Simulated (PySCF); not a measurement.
# HSn(GeH3)3: computed shieldings and shifts

HSn(GeH3)3, Ge3H10Sn, point group C1.

Bonds: Sn1-Ge2 2.606 Å, Sn1-Ge3 2.606 Å, Sn1-Ge4 2.607 Å. Sn1 carries H5; Ge2 carries H6, H7, H8; Ge3 carries H9, H10, H11; Ge4 carries H12, H13, H14.

GIAO calculations in PySCF 2.14 on the PBE0-D3(BJ)/def2-SVP structure: isolated species, scalar relativity only through the core potential, equivalent atoms averaged; basis pcSseg-1 (pcSseg-2 on Ge, def2-TZVP on Sn).

Q: Give the isotropic shieldings (ppm) with B3LYP, PBE, PBE0.

A: 
```
                          atoms                           environment  B3LYP    PBE   PBE0
                    Ge2/Ge3/Ge4           germanium bonded to Sn, 3 H   1627   1617   1670
                             H5       hydrogen on a Sn bonded to 3 Ge  27.00  26.57  26.85
H6/H7/H8/H9/H10/H11/H12/H13/H14  hydrogen on a germanium bonded to Sn  27.60  27.28  27.44
             HOMO–LUMO gap (eV)                                     –   6.40   5.11   6.90
```

Q: And the chemical shifts, against references computed in the same way?

A: 
```json
{"atoms": "H5", "nucleus, reference": "¹H, TMS", "B3LYP": "4.38", "PBE": "4.62", "PBE0": "4.42"}
{"atoms": "H6/H7/H8/H9/H10/H11/H12/H13/H14", "nucleus, reference": "¹H, TMS", "B3LYP": "3.79", "PBE": "3.92", "PBE0": "3.83"}
```

Q: Which part of the shielding of Ge2/Ge3/Ge4 depends on the functional?

A: Diamagnetic: B3LYP 2758, PBE 2759, PBE0 2759 ppm; paramagnetic: B3LYP -1131, PBE -1141, PBE0 -1089 ppm. The diamagnetic part, set mainly by inner electrons, hardly moves; the paramagnetic part goes with low-lying magnetically allowed excitations and carries the spread.

Sn is described by an effective core potential, so it has no shielding of its own here; spin–orbit effects on the atoms bonded to it, which can be large, are absent, and the values of these neighbours are rough. Relativistic effects, spin–orbit coupling among them, are left out; they matter for Ge and for the light atoms bonded to it.

Run times: 3 timed runs behind this (inputs of 14 atoms) needed 58 to 75 s of wall time each, on one thread of Arm Neoverse V2. The hosts were shared with other jobs, which can slow a run.
